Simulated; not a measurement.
Correlation energies from several functionals, in hartree. Species: Cs48+ [He] 2s2 2p3; Ba+ [Xe] 6s1; Li [He] 2s1. All-electron calculation, non-relativistic Kohn-Sham, exchange-only LDA, spin-polarised, spherical densities, point nucleus. Program: a radial shooting solver on a logarithmic mesh with Libxc functionals. Every spin shell is full or empty, so the densities are truly spherical. Functionals are evaluated on that one density, not self-consistently.

\begin{tabular}{lrrr}
functional & Cs48+ & Ba+ & Li \\ \hline
PW92 & -0.85990 & -5.3180 & -0.14961 \\
VWN5 & -0.86231 & -5.3407 & -0.15028 \\
Wigner & -0.30056 & -2.9133 & -0.10394 \\
PBE & -0.22844 & -2.9835 & -0.050541 \\
PBEsol & -0.28412 & -3.3733 & -0.063937 \\
LYP & -0.29051 & -2.8071 & -0.053426 \\
P86 & -0.52620 & -3.3888 & -0.051983 \\
PW91 & -0.30416 & -3.2231 & -0.056606 \\
TPSS & -0.23448 & -2.9834 & -0.048734 \\
revTPSS & -0.23853 & -3.0183 & -0.051793 \\
r2SCAN & -0.24233 & -3.0066 & -0.045752 \\
B95 & -0.40507 & -3.6634 & -0.053408 \\
\end{tabular}

Cost: 3 timed runs behind this needed 0.19 to 0.54 s of wall time each, on one thread (processor not recorded).
